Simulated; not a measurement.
Values are calculated unless marked as measured or tabulated.
Valence configurations of the thorium ion Th+ (all share [Rn]). Code: a radial shooting solver on a logarithmic mesh with Libxc functionals. Model: Dirac Kohn-Sham, LDA (Slater exchange, Perdew-Wang correlation), spin-unpolarised, spherical densities, finite nucleus; open shells fill j = l - 1/2 first; Fermi nuclear charge, rms radius 5.7848 fm. Energies are relative to 6d1 7s2; eigenvalues in eV.

valence,E (eV),e(5f5/2),e(6d3/2),e(7p1/2),e(7s1/2)
6d1 7s2,0.000,-,-9.981,-,-10.228
5f1 6d1 7s1,0.354,-7.285,-8.103,-,-9.111
6d2 7s1,0.408,-,-9.037,-,-9.601
6d3,1.112,-,-8.139,-,-
6d1 7s1.5 7p0.5,1.723,-,-10.319,-7.024,-10.485
5f1 6d1 7s0.5 7p0.5,1.906,-7.721,-8.446,-6.272,-9.384
6d2 7s0.5 7p0.5,2.053,-,-9.382,-6.570,-9.870
5f2 7s0.5 7p0.5,3.359,-5.533,-,-5.982,-8.920
6d1 7s1 7p1,3.462,-,-10.650,-7.239,-10.732
7s2 7p1,3.557,-,-,-7.682,-11.345

NIST lists [Rn] 6d1 7s2 as the ground configuration; this level of theory agrees among the configurations tried. The energies are those of spherical spin-averaged densities, not of single terms.

Timing: 10 timed runs behind this took 0.21 to 0.28 s of wall time each (median 0.24 s), on one thread (processor not recorded).
